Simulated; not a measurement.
`C[N]([SiH3])[ZnH]` + `NC[SiH3]` → `N[CH]([SiH3])[ZnH]` + `CN[SiH3]`  (formal exchange of groups at a Zn–N bond)

Isolated molecules relaxed with PBE0-D4/def2-TZVP; ΔE leaves out vibrations. CCSD(T)/CBS adds triple-zeta CCSD(T) − MP2 to the extrapolated MP2 energy (def2 sets, frozen cores). Functionals use def2-TZVPP. B3LYP here is the variant with VWN-RPA as its local correlation; programs differ in this. Scalar relativity is left out up to krypton. Each species was taken in one conformer, which may not be the lowest.

```json
{"level": "PBE-D4", "ΔE (kcal/mol)": "11.8", "difference from CCSD(T)/CBS": "-2.8"}
{"level": "r2SCAN-D4", "ΔE (kcal/mol)": "13.6", "difference from CCSD(T)/CBS": "-1.0"}
{"level": "PBE0-D4", "ΔE (kcal/mol)": "12.8", "difference from CCSD(T)/CBS": "-1.8"}
{"level": "B3LYP-D4", "ΔE (kcal/mol)": "13.5", "difference from CCSD(T)/CBS": "-1.1"}
{"level": "ωB97X-V", "ΔE (kcal/mol)": "14.4", "difference from CCSD(T)/CBS": "-0.2"}
{"level": "PBE", "ΔE (kcal/mol)": "11.6", "difference from CCSD(T)/CBS": "-3.0"}
{"level": "r2SCAN", "ΔE (kcal/mol)": "13.6", "difference from CCSD(T)/CBS": "-1.0"}
{"level": "PBE0", "ΔE (kcal/mol)": "12.7", "difference from CCSD(T)/CBS": "-1.9"}
{"level": "B3LYP", "ΔE (kcal/mol)": "13.3", "difference from CCSD(T)/CBS": "-1.3"}
{"level": "HF/def2-TZVPP", "ΔE (kcal/mol)": "16.5", "difference from CCSD(T)/CBS": "1.9"}
{"level": "SCS-MP2/def2-TZVPP", "ΔE (kcal/mol)": "15.7", "difference from CCSD(T)/CBS": "1.1"}
{"level": "CCSD/def2-TZVPP", "ΔE (kcal/mol)": "15.3", "difference from CCSD(T)/CBS": "0.7"}
{"level": "CCSD(T)/def2-TZVPP", "ΔE (kcal/mol)": "15.0", "difference from CCSD(T)/CBS": "0.4"}
{"level": "HF/def2-QZVPP", "ΔE (kcal/mol)": "16.8", "difference from CCSD(T)/CBS": "2.2"}
{"level": "MP2/def2-QZVPP", "ΔE (kcal/mol)": "15.2", "difference from CCSD(T)/CBS": "0.6"}
{"level": "MP2/CBS(def2)", "ΔE (kcal/mol)": "14.9", "difference from CCSD(T)/CBS": "0.3"}
{"level": "CCSD(T)/CBS", "ΔE (kcal/mol)": "14.6", "difference from CCSD(T)/CBS": "0"}
```

Largest T1 diagnostic among the species: 0.015.

In def2-TZVPP, CCSD(T) changes the Hartree–Fock value by −1.4 kcal/mol (the triples alone add −0.2 kcal/mol) and MP2 changes it by −1.1 kcal/mol. From PBE to PBE0 (25 % exact exchange), in def2-TZVPP and without D4, ΔE moves by +1.1 kcal/mol.

CCSD(T)/CBS has its own doubt, a few kJ/mol, so smaller differences from it don't rank the levels.

Wall-clock times of runs on species here (10 to 11 atoms): PBE-D4/def2-TZVPP single point (4 runs), 1.6 to 4.6 s each on 2 to 4 threads; B3LYP-D4/def2-TZVPP single point (4 runs), 3.2 to 8 s each on 2 to 4 threads; r2SCAN-D4/def2-TZVPP single point (4 runs), 2.6 to 7.5 s each on 2 to 4 threads; MP2/def2-QZVPP single point (2 runs), 14 to 35 s each on 2 threads; PBE0-D4/def2-TZVP relaxation (4 runs), 18 to 33 s each on 2 to 4 threads; PBE0-D4/def2-TZVP vibrational analysis (3 runs), 81 s to 2.8 min each on 2 to 4 threads. They ran on various Arm Neoverse and Intel Xeon processors (where recorded). Some hosts were shared, so the times are rough. The program was a development build.
